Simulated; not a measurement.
Nudged elastic band run: CH₂O₂SSi

The input (input.yaml):

```yaml
crystal:
  periodic: [false, false, false]
  atoms:
    - { symbol: O, position_ang: [-0.222854, -0.610291, 1.702879] }
    - { symbol: C, position_ang: [0.219936, -0.386274, 0.44741] }
    - { symbol: Si, position_ang: [1.552294, -0.810714, -0.700527] }
    - { symbol: O, position_ang: [0.357458, -0.03382, -1.905591] }
    - { symbol: S, position_ang: [-0.90917, 0.151262, -0.907318] }
    - { symbol: H, position_ang: [-0.009033, 0.15196, 2.262784] }
    - { symbol: H, position_ang: [-0.988631, 1.537867, -0.899648] }
basis:
  gaussian: { orbitals: def2-SVP }
hamiltonian:
  xc: b3lyp
  dispersion: d4
neb:
  order_check: false
  images: 7
  f_tol: 0.05
  max_iterations: 36
  final_atoms:
    - { symbol: O, position_ang: [0.24961362, -1.13618017, 2.47819402] }
    - { symbol: C, position_ang: [0.24398056, -0.54084775, 1.34685703] }
    - { symbol: Si, position_ang: [0.60125407, -0.40796381, -0.36764354] }
    - { symbol: O, position_ang: [-0.59147326, 0.68130969, -0.95123502] }
    - { symbol: S, position_ang: [-0.2964583, 1.45671247, -2.42593285] }
    - { symbol: H, position_ang: [0.79158467, -0.66015456, 3.14460246] }
    - { symbol: H, position_ang: [-0.99850136, 0.60711414, -3.2248531] }
  initial_path:
    images:
      - { positions_ang: [[-0.222854, -0.610291, 1.702879], [0.219936, -0.386274, 0.44741], [1.552294, -0.810714, -0.700527], [0.357458, -0.03382, -1.905591], [-0.90917, 0.151262, -0.907318], [-0.009033, 0.15196, 2.262784], [-0.988631, 1.537867, -0.899648]] }
      - { positions_ang: [[0.07032777, -0.73672905, 1.89328962], [0.19843383, -0.52302626, 0.68869392], [1.2886698, -0.62429085, -0.53593361], [0.26134643, 0.08232824, -1.79127776], [-1.03998776, 0.36016688, -1.26060783], [0.13252607, -0.07012895, 2.51336676], [-0.91131613, 1.51166997, -1.50754211]] }
      - { positions_ang: [[0.36350953, -0.8631671, 2.08370023], [0.17693165, -0.65977852, 0.92997785], [1.0250456, -0.43786769, -0.37134021], [0.16523485, 0.19847648, -1.67696452], [-1.17080552, 0.56907176, -1.61389766], [0.27408513, -0.29221789, 2.76394952], [-0.83400125, 1.48547295, -2.11543621]] }
      - { positions_ang: [[0.6566913, -0.98960514, 2.27411085], [0.15542948, -0.79653077, 1.17126177], [0.76142141, -0.25144454, -0.20674682], [0.06912328, 0.31462472, -1.56265127], [-1.30162328, 0.77797665, -1.96718749], [0.4156442, -0.51430684, 3.01453228], [-0.75668638, 1.45927592, -2.72333032]] }
      - { positions_ang: [[0.94987306, -1.11604319, 2.46452146], [0.1339273, -0.93328303, 1.41254569], [0.49779721, -0.06502139, -0.04215342], [-0.0269883, 0.43077297, -1.44833803], [-1.43244104, 0.98688153, -2.32047732], [0.55720327, -0.73639578, 3.26511504], [-0.67937151, 1.4330789, -3.33122443]] }
      - { positions_ang: [[0.7748082, -1.12107744, 2.4679396], [0.16144062, -0.83517421, 1.39612353], [0.52366142, -0.15075699, -0.12352595], [-0.16810954, 0.49340715, -1.32406228], [-1.14844535, 1.10433927, -2.3468412], [0.61579862, -0.71733548, 3.2349869], [-0.75915397, 1.22658771, -3.3046316]] }
      - { positions_ang: [[0.59974334, -1.12611168, 2.47135774], [0.18895393, -0.73706539, 1.37970136], [0.54952564, -0.2364926, -0.20489848], [-0.30923078, 0.55604133, -1.19978653], [-0.86444967, 1.221797, -2.37320508], [0.67439397, -0.69827517, 3.20485875], [-0.83893644, 1.02009652, -3.27803876]] }
      - { positions_ang: [[0.42467848, -1.13114593, 2.47477588], [0.21646724, -0.63895657, 1.36327919], [0.57538986, -0.3222282, -0.28627101], [-0.45035202, 0.61867551, -1.07551077], [-0.58045398, 1.33925474, -2.39956897], [0.73298932, -0.67921487, 3.17473061], [-0.9187189, 0.81360533, -3.25144593]] }
      - { positions_ang: [[0.24961362, -1.13618017, 2.47819402], [0.24398056, -0.54084775, 1.34685703], [0.60125407, -0.40796381, -0.36764354], [-0.59147326, 0.68130969, -0.95123502], [-0.2964583, 1.45671247, -2.42593285], [0.79158467, -0.66015456, 3.14460246], [-0.99850136, 0.60711414, -3.2248531]] }
```

Run as:

```bash
$ dft run input.yaml --threads 1 --pin off --max-ram 2048MiB --backend cpu --events-out ev --progress --plain --runs-dir out
```

Output, in part (warnings, iteration lines, the closing report on the highest movable image, with atoms numbered from 0):

```
NEB end point (image 0): max|allowed force component| = 4.742e-2 eV/Å (the criterion of neb.relax_end_points is 1.000e-2)
NEB end point (image 8): max|allowed force component| = 7.555e-3 eV/Å (the criterion of neb.relax_end_points is 1.000e-2)
NEB iter   1: max|band force component| = 3.571e1 eV/Å  barrier→ = 9.5009 eV  barrier← = 9.2148 eV  Δτ_max = 0.1927 Å  (280 SCF iters)
NEB iter   2: max|band force component| = 8.796e0 eV/Å  barrier→ = 2.9362 eV  barrier← = 2.6501 eV  Δτ_max = 0.1963 Å  (275 SCF iters)
NEB iter   3: max|band force component| = 4.654e0 eV/Å  barrier→ = 1.3458 eV  barrier← = 1.0597 eV  Δτ_max = 0.1985 Å  (270 SCF iters)
NEB iter   4: max|band force component| = 1.558e0 eV/Å  barrier→ = 0.8155 eV  barrier← = 0.5294 eV  Δτ_max = 0.2000 Å  (266 SCF iters)
NEB iter   5: max|band force component| = 8.503e-1 eV/Å  barrier→ = 0.7374 eV  barrier← = 0.4513 eV  Δτ_max = 0.1926 Å  (253 SCF iters)
NEB iter   6: max|band force component| = 2.132e0 eV/Å  barrier→ = 0.7678 eV  barrier← = 0.4817 eV  Δτ_max = 0.0999 Å  (251 SCF iters)
NEB iter   7: max|band force component| = 5.551e-1 eV/Å  barrier→ = 0.6109 eV  barrier← = 0.3248 eV  Δτ_max = 0.2000 Å  (255 SCF iters)
NEB iter   8: max|band force component| = 5.751e-1 eV/Å  barrier→ = 0.5988 eV  barrier← = 0.3127 eV  Δτ_max = 0.0997 Å  (253 SCF iters)
NEB iter   9: max|band force component| = 3.037e-1 eV/Å  barrier→ = 0.5939 eV  barrier← = 0.3078 eV  CI = image 6  Δτ_max = 0.1001 Å  (246 SCF iters)
NEB iter  10: max|band force component| = 2.880e-1 eV/Å  barrier→ = 0.5789 eV  barrier← = 0.2928 eV  CI = image 6  Δτ_max = 0.1015 Å  (244 SCF iters)
NEB iter  11: max|band force component| = 3.286e-1 eV/Å  barrier→ = 0.5500 eV  barrier← = 0.2639 eV  CI = image 6  Δτ_max = 0.1001 Å  (241 SCF iters)
NEB iter  12: max|band force component| = 3.233e-1 eV/Å  barrier→ = 0.5097 eV  barrier← = 0.2236 eV  CI = image 6  Δτ_max = 0.1003 Å  (243 SCF iters)
NEB iter  13: max|band force component| = 4.253e-1 eV/Å  barrier→ = 0.4431 eV  barrier← = 0.1571 eV  CI = image 6  Δτ_max = 0.0999 Å  (243 SCF iters)
NEB iter  14: max|band force component| = 4.075e-1 eV/Å  barrier→ = 0.3948 eV  barrier← = 0.1087 eV  CI = image 5  Δτ_max = 0.1011 Å  (241 SCF iters)
NEB iter  15: max|band force component| = 3.748e-1 eV/Å  barrier→ = 0.3915 eV  barrier← = 0.1054 eV  CI = image 7  Δτ_max = 0.0996 Å  (239 SCF iters)
NEB iter  16: max|band force component| = 2.538e-1 eV/Å  barrier→ = 0.3949 eV  barrier← = 0.1088 eV  CI = image 7  Δτ_max = 0.0996 Å  (241 SCF iters)
NEB iter  17: max|band force component| = 1.150e-1 eV/Å  barrier→ = 0.3937 eV  barrier← = 0.1076 eV  CI = image 7  Δτ_max = 0.1992 Å  (241 SCF iters)
NEB iter  18: max|band force component| = 6.661e-1 eV/Å  barrier→ = 0.3886 eV  barrier← = 0.1025 eV  CI = image 7  Δτ_max = 0.0988 Å  (245 SCF iters)
NEB iter  19: max|band force component| = 2.199e-1 eV/Å  barrier→ = 0.3858 eV  barrier← = 0.0997 eV  CI = image 7  Δτ_max = 0.2000 Å  (243 SCF iters)
NEB iter  20: max|band force component| = 8.695e-1 eV/Å  barrier→ = 0.3950 eV  barrier← = 0.1089 eV  CI = image 5  Δτ_max = 0.0983 Å  (258 SCF iters)
NEB iter  21: max|band force component| = 3.808e-1 eV/Å  barrier→ = 0.3866 eV  barrier← = 0.1005 eV  CI = image 7  Δτ_max = 0.1906 Å  (246 SCF iters)
NEB iter  22: max|band force component| = 1.557e0 eV/Å  barrier→ = 0.3852 eV  barrier← = 0.0991 eV  CI = image 7  Δτ_max = 0.0955 Å  (248 SCF iters)
NEB iter  23: max|band force component| = 1.320e-1 eV/Å  barrier→ = 0.3851 eV  barrier← = 0.0991 eV  CI = image 7  Δτ_max = 0.0517 Å  (247 SCF iters)
NEB iter  24: max|band force component| = 5.992e-2 eV/Å  barrier→ = 0.3850 eV  barrier← = 0.0990 eV  CI = image 7  Δτ_max = 0.0503 Å  (248 SCF iters)
NEB iter  25: max|band force component| = 4.235e-2 eV/Å  barrier→ = 0.3850 eV  barrier← = 0.0989 eV  CI = image 7  Δτ_max = 0.0000 Å  (470 SCF iters)
Total energy: -23863.84745278 eV, -876.9802183929 hartree
Atom 0 at     0.333557    -1.025255     2.467300 Å, force    -0.002206    -0.005920     0.004208 eV/Å
Atom 1 at     0.259937    -0.494018     1.306746 Å, force     0.005038     0.011983     0.009765 eV/Å
Atom 2 at     0.064951    -0.607344    -0.441832 Å, force    -0.000414    -0.008071    -0.014666 eV/Å
Atom 3 at    -0.867408     0.751592    -0.858141 Å, force     0.002033    -0.005950     0.012064 eV/Å
Atom 4 at    -0.925382     1.446341    -2.395397 Å, force    -0.000706     0.006718    -0.014880 eV/Å
Atom 5 at     1.137476    -0.736744     2.951712 Å, force    -0.000795    -0.000360     0.001379 eV/Å
Atom 6 at    -0.003131     0.665418    -3.030398 Å, force    -0.002951     0.001599     0.002130 eV/Å
Dipole moment:     0.438011    -0.145631     0.387787 e Å
```

The forces met the threshold. The profile has 2 maxima (images 5, 7) with wells between them (image 6): this band takes more than one step, which may be the mechanism or a detour left from its start path. A vibrational analysis at the climbing image gives one clearly imaginary mode, 149i cm⁻¹: a first-order saddle point. The orbitals stay closed-shell, which can raise the energy where a bond breaks towards radicals; this wasn't checked here.

Final band (atoms are numbered from 1 in the order of the input):

```tsv
image	path coordinate (Å)	energy (eV)	C2–S5 (Å)	dihedral C2–Si3–O4–S5 (°)
0	0.00	0.00	1.84	-8
1	1.01	0.15	2.80	-7
2	2.02	0.18	3.11	-12
3	3.03	0.21	3.33	-10
4	4.04	0.31	3.76	-69
5	5.06	0.32	4.09	-124
6	6.07	0.30	4.31	-165
7	7.08	0.38	4.34	158
8	8.49	0.29	4.30	160
```

Run time: 22 min on 1 thread of Intel(R) Xeon(R) Processor @ 2.50GHz (Skylake/Cascade Lake) (shared host), peak memory 0.19 GiB.
